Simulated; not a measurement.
Q: Lv I, 116 electrons, occupied as [Rn] 5f14 6d10 7s1 7p4 6f1 (a chosen configuration; the ground configuration is not known). All-electron calculation, scalar-relativistic Kohn-Sham, PBE, spin-polarised, spherical densities, point nucleus; open shells are filled with parallel spins first (spin-orbit coupling, left out, can overturn this in heavy ions). Program: a radial shooting solver on a logarithmic mesh with Libxc functionals. Some entries of the table are withheld. Estimate them.

| orbital | occ. | eigenvalue (hartree) | <r> (bohr) |
|---|---|---|---|
| 1s up | 1 | -7888.389 | 0.008997 |
| 1s down | 1 | -7888.386 | 0.008997 |
| 2s up | 1 | -1638.211 | 0.03798 |
| 2s down | 1 | -1638.210 | 0.03798 |
| 2p up | 3 | -1180.016 | 0.03967 |
| 2p down | 3 | -1180.014 | 0.03967 |
| 3s up | 1 | -442.9473 | 0.10000 |
| 3s down | 1 | -442.9461 | 0.10000 |
| 3p up | 3 | -321.7310 | 0.1118 |
| 3p down | 3 | -321.7299 | 0.1118 |
| 3d up | 5 | -256.8906 | 0.1037 |
| 3d down | 5 | -256.8895 | 0.1037 |
| 4s up | 1 | -129.3641 | 0.2135 |
| 4s down | 1 | -129.3626 | 0.2135 |
| 4p up | 3 | -90.37692 | 0.2447 |
| 4p down | 3 | -90.37525 | 0.2447 |
| 4d up | 5 | -65.75367 | 0.2531 |
| 4d down | 5 | -65.75189 | 0.2531 |
| 4f up | 7 | -43.59714 | 0.2393 |
| 4f down | 7 | -43.59546 | 0.2393 |
| 5s up | 1 | -35.30124 | 0.4188 |
| 5s down | 1 | -35.29866 | 0.4188 |
| 5p up | 3 | -22.25567 | 0.4929 |
| 5p down | 3 | -22.25303 | 0.4929 |
| 5d up | 5 | -13.15751 | 0.5531 |
| 5d down | 5 | -13.15407 | 0.5531 |
| 6s up | 1 | -7.45575 | 0.8349 |
| 6s down | 1 | -7.44962 | 0.8348 |
| 5f up | 7 | -4.92528 | 0.6402 |
| 5f down | 7 | -4.92091 | 0.6401 |
| 6p up | 3 | (1) | 1.050 |
| 6p down | 3 | (2) | 1.048 |
| 6d up | 5 | -1.27329 | 1.399 |
| 6d down | 5 | -1.24651 | 1.385 |
| 7s up | 1 | -1.10395 | 1.904 |
| 7p up | 3 | -0.43150 | 2.740 |
| 7p down | 1 | -0.36880 | 2.803 |
| 6f up | 1 | -0.01716 | 16.04 |

A: 
(1) 6p up eigenvalue (hartree): -3.77233
(2) 6p down eigenvalue (hartree): -3.76350

Run time: the calculation behind this needed 0.84 s on one thread (processor not recorded).
